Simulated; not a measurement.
The numbers below are computed, except where a source is named.
Neutral californium inside a hard spherical wall (all orbitals vanish at R), configuration held at [Rn] 5f10 7s2 and not refilled when levels cross. Code: a radial shooting solver on a logarithmic mesh with Libxc functionals. Model: scalar-relativistic Kohn-Sham, LDA (Slater exchange, VWN5 correlation), spin-polarised, spherical densities, finite nucleus; open shells are filled with parallel spins first (spin-orbit coupling, left out, can overturn this in heavy ions); Fermi nuclear charge, rms radius 5.84 fm (estimated from 0.836 A^(1/3) + 0.57 fm). Eigenvalues in eV for spin up, with the zero of energy where the potential of the charges vanishes at infinity; a dash marks a level that is unbound or too diffuse for the functional's potential to be trusted. A positive occupied level is held by the wall or, in an anion where self-interaction has pushed it up, behind a barrier. The pressure on the wall is -dE/dV.

| R (bohr) | E (hartree) | kinetic (hartree) | e(6s) | e(6p) | e(5f) | e(7s) | e(6d, empty) | e(7p, empty) | pressure (GPa) |
|---|---|---|---|---|---|---|---|---|---|
| free | -32897.2027 | 39751.003 | -57.226 | -24.999 | -5.154 | -4.254 | -1.102 | -0.957 | 0 |
| 20 | -32897.2027 | 39751.003 | -57.226 | -24.999 | -5.154 | -4.254 | -1.102 | -0.956 | < 0.0001 |
| 15 | -32897.2027 | 39751.003 | -57.225 | -24.998 | -5.153 | -4.253 | -1.099 | -0.937 | < 0.0001 |
| 7 | -32897.1695 | 39751.233 | -56.238 | -24.033 | -4.179 | -3.240 | 0.003 | 1.514 | 1.57 |
| 6 | -32897.1125 | 39751.534 | -55.336 | -23.173 | -3.284 | -2.016 | 1.065 | 3.885 | 5.93 |
| 5 | -32896.9461 | 39752.314 | -53.627 | -21.583 | -1.556 | 0.925 | 3.246 | 9.124 | 26.2 |
| 3.5 | -32895.5347 | 39758.602 | -45.883 | -14.274 | 6.772 | 19.266 | 14.321 | 37.307 | 467 |
| 2 | -32871.0947 | 39851.063 | 10.605 | 54.612 | 66.566 | 200.67 | 112.51 | 260.27 | 35200 |
| 1.5 | -32802.5507 | 40084.303 | 132.41 | 210.19 | 161.57 | 542.43 | 308.31 | 645.88 | 285000 |

Run times: 9 timed runs behind this took 0.31 to 0.55 s of wall time each (median 0.38 s), on one thread (processor not recorded).
